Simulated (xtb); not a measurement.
The aim was a calculation of C₂H₅Zn (SMILES C[CH2][Zn]), doublet, at a GFN2-xTB geometry (such geometries of metal compounds can be far from the true shape) (the spin is typed, not shown lowest) with GFN2-xTB (xtb).

Input for xtb:
```
$ xtb mol.xyz --gfn 2 --chrg 0 --uhf 1 --alpb thhf --json

# file mol.xyz
8

Zn     0.44032735     0.70016093     0.50050119
C     -0.02634732    -1.21256902    -0.53898933
C     -1.41647195    -1.15377456    -1.13236481
H      0.05574648    -2.01250868     0.19634804
H      0.72754669    -1.35642125    -1.31249709
H     -1.50226420    -0.34818435    -1.86207090
H     -2.17096995    -1.00124970    -0.36017584
H     -1.66296377    -2.08840244    -1.64851511
```

What the program printed (banner, timings and long lists left out):

```
   ID    Z sym.   atoms
    1   30 Zn     1
    2    6 C      2, 3
    3    1 H      4-8

           -------------------------------------------------
          |                Calculation Setup                |
           -------------------------------------------------

########################################################################
[ERROR] Program stopped due to fatal error
-2- Could not setup defaults
-1- solv_model_loadInternalParam: solvent: 'thhf' is not parametrized
########################################################################
```

Question: Find the mistake and give the fix.

Answer: The solvent name is misspelt. The program stops before any SCF cycle: `-1- solv_model_loadInternalParam: solvent: 'thhf' is not parametrized`. Mend: a solvent from the ALPB list, or none as in the mended run.
```diff
-$ xtb mol.xyz --gfn 2 --chrg 0 --uhf 1 --alpb thhf --json
+$ xtb mol.xyz --gfn 2 --chrg 0 --uhf 1 --json
```
The mended run converges to -7.30801 Eh.
